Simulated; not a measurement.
Species: the nickel ion Ni3+. Configuration: [Ne] 3s2 3p5.75 3d7 4f0.25 (fractional occupations, a model configuration).

Method: scalar-relativistic Kohn-Sham, PBEsol, spin-polarised, spherical densities, finite nucleus; open shells are filled with parallel spins first; Fermi nuclear charge, rms radius 3.7757 fm; computed with a radial shooting solver on a logarithmic mesh with Libxc functionals.

Energy parts (Ry):
total: -3032.09080
kinetic: 3074.08898
electron-nucleus: -7201.39471
Hartree: 1216.76996
exchange-correlation: -121.55503

Orbitals (lengths in bohr, moments of r in powers of bohr; <r^-3> diverges for s and p1/2):
orbital  occ.  eigenvalue (Ry)   <r^-3>       <r^4>      <r>   <1/r>
1s up       1        -606.3459        -  0.00003992  0.05412   28.07
1s down     1        -606.3353        -  0.00003992  0.05412   28.07
2s up       1        -75.45072        -    0.008771   0.2452   6.062
2s down     1        -75.30170        -    0.008721   0.2449   6.070
2p up       3        -65.39497    623.0    0.006589   0.2155   5.952
2p down     3        -65.27679    624.5    0.006541   0.2152   5.959
3s up       1        -11.47284        -      0.6167   0.7333   1.937
3s down     1        -11.17036        -      0.6280   0.7358   1.928
3p up       3         -8.54606    82.10      0.8124   0.7648   1.798
3p down  2.75         -8.24934    80.93      0.8372   0.7691   1.788
3d up       5         -3.85459    8.138       2.038   0.8708   1.485
3d down     2         -3.57250    7.901       2.315   0.8913   1.462
4f up    0.25         -0.74169  0.01983        1099    4.952  0.2290

The highest occupied level is 4f up at -10.091 eV. Spin moment in Bohr magnetons: 3.5. Summed over all electrons, <r^2> = 19.32 bohr^2, which gives a Langevin (diamagnetic) susceptibility term of -15.3 x 10^-6 cm^3/mol.

The run behind this took 0.21 s of wall time on one thread (processor not recorded).
